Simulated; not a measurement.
Reactions of `C[SiH2][GeH3]`.

Program: an electronic-structure code. Geometries: PBE0-D4/def2-TZVP. ΔE: electronic, gas phase. CCSD(T)/CBS is the MP2 limit (def2-TZVPP, def2-QZVPP) plus CCSD(T) − MP2 in def2-TZVPP, frozen cores. This one scheme is used for every species. Double bonds are as drawn, so ΔE can hold a change between cis and trans. Functionals use def2-TZVPP. B3LYP here is the variant with VWN-RPA as its local correlation; programs differ in this. Elements past krypton have def2 core potentials. For Ga, Ge, In, Se outer-core shells are correlated without core-valence functions, which leaves a few kJ/mol of doubt a bond. Scalar relativity is left out up to krypton. Each species was taken in one conformer, which may not be the lowest.

| reaction | ωB97X-V (eV) | B2PLYP (eV) | B3LYP-D4 (eV) | r2SCAN-D4 (eV) | CCSD(T)/CBS(def2) (eV) |
| --- | --- | --- | --- | --- | --- |
| `C[SiH2][GeH3]` + `C[NH][InH2]` → `C[N]([GeH3])[InH2]` + `C[SiH3]` | 0.09 | 0.07 | 0.12 | 0.16 | 0.04 |
| `C[SiH2][GeH3]` + `C=C[SiH3]` → `C=[C]([SiH3])[GeH3]` + `C[SiH3]` | 0.26 | 0.25 | 0.27 | 0.31 | 0.23 |
| `C[SiH2][GeH3]` + `[SH][GaH2]` → `C[SiH2][S][GaH2]` + GeH₄ | -0.51 | -0.49 | -0.50 | -0.50 | -0.53 |
| `C[SiH2][GeH3]` + H₂S → `S[SiH2][GeH3]` + CH₄ | -0.64 | -0.66 | -0.67 | -0.69 | -0.66 |
| `C[SiH2][GeH3]` + NH₃ → `N[SiH2][GeH3]` + CH₄ | -0.48 | -0.51 | -0.51 | -0.47 | -0.47 |
| `C[SiH2][GeH3]` + `O=C[SeH]` → `C[SiH2][Se]C=O` + GeH₄ | -0.49 | -0.50 | -0.48 | -0.50 | -0.52 |
| `C[SiH2][GeH3]` + `F/C=C/Cl` → `C[SiH2]/C(Cl)=C\F` + GeH₄ | 0.03 | 0.04 | 0.03 | 0.05 | 0.04 |

Largest T1 diagnostic: 0.016, for `C[NH][InH2]`.

Wall times of runs on species here (3 to 12 atoms): PBE0-D4/def2-TZVPP single point (18 runs), 0.25 to 8.5 s each on 2 to 4 threads, plus one NVIDIA H100 GPU for 2 of the runs; PBE0-D4/def2-TZVP vibrational analysis (15 runs), 1.7 s to 4.4 min each on 2 to 4 threads, plus one NVIDIA H100 GPU for 2 of the runs. They ran on various AMD EPYC and Arm Neoverse processors (where recorded). Some hosts and some GPUs were shared with other jobs. The program was a development build.
